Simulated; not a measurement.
## Molecular dynamics of H20SO12

The input (input.yaml):

```yaml
crystal:
  lattice:
    - [7.204832, 0.0, 0.0]
    - [0.0, 7.204832, 0.0]
    - [0.0, 0.0, 7.204832]
  atoms:
    - { symbol: O, position: [0.26005597, 0.29660387, 0.40272595] }
    - { symbol: H, position: [0.24409154, 0.20545912, 0.50446765] }
    - { symbol: H, position: [0.13596305, 0.31696001, 0.34218152] }
    - { symbol: O, position: [0.54125421, 0.95749045, 0.41119787] }
    - { symbol: H, position: [0.60110856, 1.06025953, 0.48116221] }
    - { symbol: H, position: [0.51566602, 1.01008125, 0.28414547] }
    - { symbol: O, position: [0.76603374, 0.20363949, 0.6093133] }
    - { symbol: H, position: [0.85987941, 0.19831713, 0.51171619] }
    - { symbol: H, position: [0.80263689, 0.10282686, 0.69889477] }
    - { symbol: O, position: [0.91093484, 0.78586915, 0.4518601] }
    - { symbol: H, position: [0.85665278, 0.70320275, 0.5486714] }
    - { symbol: H, position: [0.8006876, 0.84963675, 0.4030952] }
    - { symbol: O, position: [0.84196781, 0.94619291, 0.86693422] }
    - { symbol: H, position: [0.9740251, 0.96237588, 0.89372172] }
    - { symbol: H, position: [0.83123408, 0.81532784, 0.82575166] }
    - { symbol: O, position: [0.50027379, 0.07644302, 0.06166766] }
    - { symbol: H, position: [0.5024554, 0.21197262, 0.05163286] }
    - { symbol: H, position: [0.61417887, 0.03797069, -0.00327109] }
    - { symbol: O, position: [0.41497093, 0.66657338, 0.83493298] }
    - { symbol: H, position: [0.34742724, 0.77202752, 0.77573545] }
    - { symbol: H, position: [0.38393965, 0.67172902, 0.96830938] }
    - { symbol: O, position: [0.95097014, 0.33866015, 0.20437824] }
    - { symbol: H, position: [0.84107842, 0.41264115, 0.23882849] }
    - { symbol: H, position: [1.00106179, 0.40343452, 0.09631392] }
    - { symbol: O, position: [0.7616419, 0.5828416, 0.73371513] }
    - { symbol: H, position: [0.6286244, 0.60604184, 0.76834158] }
    - { symbol: H, position: [0.76991491, 0.44953201, 0.70125181] }
    - { symbol: O, position: [0.22057278, 0.94721652, 0.61111133] }
    - { symbol: H, position: [0.11622293, 0.88594942, 0.54186323] }
    - { symbol: H, position: [0.33283501, 0.93413187, 0.52930746] }
    - { symbol: S, position: [0.43015982, 0.5645183, 0.36467492] }
    - { symbol: O, position: [0.31236841, 0.63583909, 0.2154645] }
    - { symbol: O, position: [0.600932, 0.47525269, 0.301104] }
basis:
  ecutwfc: 420.0
kpoints:
  mp_grid: { grid: [1, 1, 1] }
hamiltonian:
  xc: pbesol
scf:
  occupations: { method: fermi_dirac, width: 0.05 }
  lower_state_search: "off"
md:
  timestep: 0.75
  n_steps: 300
  ensemble: nvt_langevin
  temperature: 700.0
  initial_velocities: maxwell_boltzmann
  seed: 610013
  friction: 0.02
```

Launched with:

```bash
$ dft run input.yaml --threads 1 --pin off --max-ram 3072MiB --backend cpu --events-out ev --progress --plain --runs-dir out
```

It starts from a partly relaxed structure (largest force component 0.33 eV/Å).

Output, in part (step lines):

```
md step     0: t =     0.00 fs  T =   678.8 K  F+E_penalty+E_count = -7931.17822846 eV  E_kin = 2.895424 eV  (10 SCF iters)
md step     1: t =     0.75 fs  T =   636.5 K  F+E_penalty+E_count = -7931.10082566 eV  E_kin = 2.715238 eV  (9 SCF iters)
md step     2: t =     1.50 fs  T =   591.3 K  F+E_penalty+E_count = -7930.89685341 eV  E_kin = 2.522085 eV  (9 SCF iters)
md step     3: t =     2.25 fs  T =   596.0 K  F+E_penalty+E_count = -7930.71477938 eV  E_kin = 2.542205 eV  (8 SCF iters)
md step     4: t =     3.00 fs  T =   586.6 K  F+E_penalty+E_count = -7930.64123471 eV  E_kin = 2.502015 eV  (9 SCF iters)
md step     5: t =     3.75 fs  T =   599.5 K  F+E_penalty+E_count = -7930.64389370 eV  E_kin = 2.557368 eV  (8 SCF iters)
md step     6: t =     4.50 fs  T =   597.3 K  F+E_penalty+E_count = -7930.61055526 eV  E_kin = 2.547757 eV  (7 SCF iters)
md step     7: t =     5.25 fs  T =   559.8 K  F+E_penalty+E_count = -7930.50217040 eV  E_kin = 2.387890 eV  (8 SCF iters)
[... lines left out ...]
```

The steps, from the saved trajectory:

| time (fs) | T (K) | potential energy less start (eV) |
| --- | --- | --- |
| 0.0 | 679 | 0.000 |
| 7.5 | 536 | 0.879 |
| 15.0 | 569 | 1.482 |
| 22.5 | 631 | 1.384 |
| 30.0 | 632 | 1.596 |
| 37.5 | 496 | 1.980 |
| 45.0 | 671 | 1.858 |
| 52.5 | 584 | 2.317 |
| 60.0 | 752 | 1.694 |
| 67.5 | 585 | 2.629 |
| 75.0 | 618 | 2.125 |
| 82.5 | 633 | 2.388 |
| 90.0 | 705 | 2.078 |
| 97.5 | 770 | 2.254 |
| 105.0 | 543 | 2.834 |
| 112.5 | 730 | 1.853 |
| 120.0 | 650 | 2.328 |
| 127.5 | 791 | 1.949 |
| 135.0 | 737 | 2.331 |
| 142.5 | 814 | 2.037 |
| 150.0 | 699 | 2.182 |
| 157.5 | 601 | 2.445 |
| 165.0 | 668 | 2.057 |
| 172.5 | 699 | 2.057 |
| 180.0 | 551 | 2.666 |
| 187.5 | 593 | 2.433 |
| 195.0 | 566 | 2.531 |
| 202.5 | 517 | 2.792 |
| 210.0 | 699 | 2.510 |
| 217.5 | 781 | 2.514 |
| 225.0 | 880 | 2.078 |

The run went to its last step. A run of 0.23 ps of so small a system gives no equilibrium averages. Limits of this set-up: coarse k mesh.

Mean squared displacements from the first frame to the last, about the centre of mass: O 0.87 Å², H 1.00 Å², S 0.67 Å².

Last frame:

```xyz
33
Lattice="7.2048 0.0000 0.0000 0.0000 7.2048 0.0000 0.0000 0.0000 7.2048" Properties=species:S:1:pos:R:3
O 0.506 2.215 3.431
H 0.992 1.439 3.771
H 0.308 1.890 2.423
O 4.165 6.787 2.704
H 4.657 7.337 3.403
H 4.293 7.522 1.959
O 5.738 1.218 4.904
H 6.150 1.511 4.049
H 6.264 0.447 5.303
O 6.469 5.348 3.671
H 6.203 4.601 4.332
H 5.830 5.421 2.977
O 7.378 6.510 6.030
H 8.010 6.596 5.296
H 7.089 5.546 5.997
O 4.701 1.359 0.854
H 4.642 2.303 0.716
H 5.563 1.273 0.396
O 2.773 4.661 6.403
H 3.159 5.502 6.188
H 2.447 4.777 7.287
O 7.392 2.422 0.589
H 7.191 3.375 0.275
H 8.332 2.165 0.307
O 5.875 3.757 5.788
H 5.035 4.231 6.003
H 5.790 2.769 5.607
O 1.621 6.929 3.737
H 1.030 6.232 3.507
H 2.416 6.600 3.156
S 2.281 3.909 2.948
O 1.697 4.591 1.786
O 3.412 3.163 2.436
```

Time of the run: 13 min on 1 thread of Arm Neoverse V1 (shared host), peak memory 0.41 GiB.
